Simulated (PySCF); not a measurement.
A mixed set of molecules.

All values: B3LYP/def2-SVPD (PySCF) at GFN2-xTB geometries, gas phase, one conformer each. Core orbitals are frozen in the response; Δα² is half the sum of the squared differences of the principal polarisabilities.

Problem. Rank by HOMO energy, lowest first.
A. `CO/C=C/OC=O`
B. `CC[SiH3]`
C. `FC(F)c1ccccc1`

Solution. B (-8.26 eV), C (-7.52 eV), A (-6.59 eV).

Problem. Rank by polarisability anisotropy Δα, highest first.
A. `[CH2:1]=[C:2]1[C:3]([CH2:4][F:5])=[CH:6]/[C:7]1=[CH:8]/[F:9]` with C2–C3–C4–F5 180°
B. `C(C)[SiH3]`
C. `[F:1][CH:2]([F:3])[c:4]1[cH:5][cH:6][cH:7][cH:8][cH:9]1` with F1–C2–C4–C5 -61° ((difluoromethyl)benzene)

Solution. A (8.28 Å³), C (6.28 Å³), B (1.73 Å³).

Problem. Rank by mean static polarisability, lowest first.
A. `CC[SiH3]`
B. `c1c(C(F)F)cccc1`
C. `C=C1C(CF)=C/C1=C/F`
D. `CO/C=C/OC=O`

Solution. A (8.06 Å³), D (9.61 Å³), B (11.92 Å³), C (13.16 Å³).

All values together:

```tsv
SMILES	formula	μ (D)	HOMO (eV)	LUMO (eV)	α (Å³)	Δα (Å³)	electrons	α per electron (Å³)
FC(F)c1ccccc1	C7H6F2	2.56	-7.52	-1.08	11.92	6.28	66	0.181
C=C1C(CF)=C/C1=C/F	C7H6F2	0.72	-6.54	-1.35	13.16	8.28	66	0.199
CO/C=C/OC=O	C4H6O3	1.51	-6.59	-0.70	9.61	6.16	54	0.178
CC[SiH3]	C2H8Si	0.66	-8.26	0.22	8.06	1.73	34	0.237
```

Conformers: `[F:1][CH:2]([F:3])[c:4]1[cH:5][cH:6][cH:7][cH:8][cH:9]1` with F1–C2–C4–C5 -61°; `[CH2:1]=[C:2]1[C:3]([CH2:4][F:5])=[CH:6]/[C:7]1=[CH:8]/[F:9]` with C2–C3–C4–F5 180°; `[CH3:1][O:2]/[CH:3]=[CH:4]/[O:5][CH:6]=[O:7]` with C1–O2–C3–C4 0°, C3–C4–O5–C6 180°, C4–O5–C6–O7 0°.

Run times: 4 timed runs behind this (TDDFT B3LYP/def2-SVPD; inputs of 11 to 15 atoms) took 10 to 78 s of wall time each, on one thread (processor not recorded).
